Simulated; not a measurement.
Results of a calculation; reference values are marked as such.
At+, 84 electrons, occupied as [Hg] 6p4.

Level of theory: scalar-relativistic Kohn-Sham, PBE, spin-unpolarised, spherical densities, finite nucleus; Fermi nuclear charge, rms radius 5.5391 fm (a radial shooting solver on a logarithmic mesh with Libxc functionals).

Energy parts (hartree):
| part | energy |
|---|---|
| total | -22859.5518 |
| kinetic | 26096.9117 |
| electron-nucleus | -57235.8537 |
| Hartree | 8690.1391 |
| exchange-correlation | -410.7488 |

Orbitals (lengths in bohr, moments of r in powers of bohr; <r^-3> diverges for s and p1/2; r(90%) holds 90 % of the orbital's charge):
| orbital | occ. | eigenvalue (hartree) | <r^-3> | r(90%) |
|---|---|---|---|---|
| 1s | 2 | -3523.018 | - | 0.0281 |
| 2s | 2 | -639.0253 | - | 0.100 |
| 2p | 6 | -543.7799 | 34170 | 0.0961 |
| 3s | 2 | -156.1721 | - | 0.243 |
| 3p | 6 | -129.1347 | 8038 | 0.252 |
| 3d | 10 | -102.7561 | 952.5 | 0.237 |
| 4s | 2 | -37.03463 | - | 0.520 |
| 4p | 6 | -28.17557 | 2018 | 0.562 |
| 4d | 10 | -18.29223 | 213.6 | 0.603 |
| 4f | 14 | -7.48030 | 45.00 | 0.657 |
| 5s | 2 | -7.17886 | - | 1.12 |
| 5p | 6 | -4.62456 | 409.0 | 1.28 |
| 5d | 10 | -1.78579 | 30.95 | 1.66 |
| 6s | 2 | -1.02313 | - | 2.77 |
| 6p | 4 | -0.53178 | 45.24 | 3.64 |

The highest occupied level is 6p at -14.470 eV. Summed over all electrons, <r^2> = 63.99 bohr^2, which gives a Langevin (diamagnetic) susceptibility term of -50.7 x 10^-6 cm^3/mol. The electron density at the nucleus is 3.807e+06 e/bohr^3 (large components only). For comparison, the ionisation energy in NIST's Atomic Spectra Database is 17.88 eV (semi-empirical). In exact Kohn-Sham theory the highest level is minus the ionisation energy, but local and semilocal functionals leave it too shallow, through self-interaction and a potential that decays too fast; potentials with the right tail come closer. The density falls to 0.001 e/bohr^3 at r = 4.33 bohr.

Beside tabulated values, note that spin-unpolarised runs miss the spin-polarisation part of the exchange energy of open shells, and scalar-relativistic runs lack spin-orbit coupling.

The run behind this needed 0.2 s of wall time on one thread of Arm Neoverse N1. The host was shared with other jobs, which can slow a run.
